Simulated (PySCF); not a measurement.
(Z)-1,2-dibromo-1,2-difluoroethene (C2Br2F2), SMILES F/C(Br)=C(\F)Br. Atoms are numbered in the order given.

```xyz
6

F      0.0000     1.3289     2.0113
C      0.0000     0.6713     0.8585
Br     0.0000     1.7624    -0.6644
C      0.0000    -0.6713     0.8585
F      0.0000    -1.3289     2.0113
Br     0.0000    -1.7624    -0.6644
```

Geometry: B3LYP-D3(BJ)/def2-SVP.

These are PBE/def2-TZVP (PySCF) values and carry that method's errors.

Atomic charges (e):

```csv
atom,meta-Löwdin,Mulliken,IAO
F1,-0.20,___,-0.21
C2,0.15,___,0.12
Br3,0.05,___,0.09
C4,0.15,___,0.12
F5,-0.20,___,-0.21
Br6,0.05,___,0.09
```

Some entries are withheld; supply them. (Estimate from the structure and the level; the computed values follow.)


- F1, Mulliken: -0.11
- C2, Mulliken: 0.10
- Br3, Mulliken: 0.01
- C4, Mulliken: 0.10
- F5, Mulliken: -0.11
- Br6, Mulliken: 0.01

Computed Mayer and Wiberg (Löwdin basis) orders of the bonds:
```csv
bond,Mayer,Wiberg
F1–C2,1.13,1.80
C2–Br3,1.18,1.69
C2–C4,1.67,1.93
C4–F5,1.13,1.80
C4–Br6,1.18,1.69
```
